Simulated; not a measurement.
Species: No+. Configuration: [Rn] 5f14 7s1 (the NIST ground configuration).

Method: non-relativistic Kohn-Sham, LDA (Slater exchange, Perdew-Wang correlation), spin-polarised, spherical densities, point nucleus; open shells are filled with parallel spins first (spin-orbit coupling, left out, can overturn this in heavy ions); relativity is left out, which matters for an element this heavy; computed with a radial shooting solver on a logarithmic mesh with Libxc functionals.

Energy parts (eV):
| part | energy |
|---|---|
| total | -892071.81 |
| kinetic | 891850.22 |
| electron-nucleus | -2117470.79 |
| Hartree | 347298.78 |
| exchange-correlation | -13750.03 |

Orbitals (lengths in bohr, moments of r in powers of bohr):
orbital  occ.  eigenvalue (eV)   <1/r>
1s up       1        -124397.9   101.4
1s down     1        -124397.9   101.4
2s up       1        -22029.57   24.15
2s down     1        -22029.56   24.15
2p up       3        -21393.56   24.21
2p down     3        -21393.55   24.21
3s up       1        -5736.062   9.599
3s down     1        -5736.060   9.599
3p up       3        -5416.498   9.573
3p down     3        -5416.496   9.573
3d up       5        -4817.360   9.538
3d down     5        -4817.357   9.538
4s up       1        -1519.706   4.436
4s down     1        -1519.702   4.436
4p up       3        -1366.585   4.368
4p down     3        -1366.580   4.368
4d up       5        -1078.994   4.235
4d down     5        -1078.990   4.235
4f up       7        -675.7138   4.035
4f down     7        -675.7100   4.035
5s up       1        -332.5206   2.128
5s down     1        -332.5133   2.128
5p up       3        -269.2856   2.039
5p down     3        -269.2775   2.039
5d up       5        -156.4211   1.841
5d down     5        -156.4106   1.841
5f up       7         -21.9717   1.365
5f down     7         -21.9471   1.366
6s up       1         -46.7093  0.8664
6s down     1         -46.6566  0.8672
6p up       3         -29.8309  0.7564
6p down     3         -29.7372  0.7586
7s up       1          -8.4735  0.3048
7s down     0          -7.7374  0.3034

The highest occupied level is 7s up at -8.474 eV. Virial ratio -V/T = 2.00025. Summed over all electrons, <r^2> = 72.02 bohr^2, which gives a Langevin (diamagnetic) susceptibility term of -57 x 10^-6 cm^3/mol. Spin moment in Bohr magnetons: 1.

The run behind this took 0.51 s of wall time on one thread (processor not recorded).
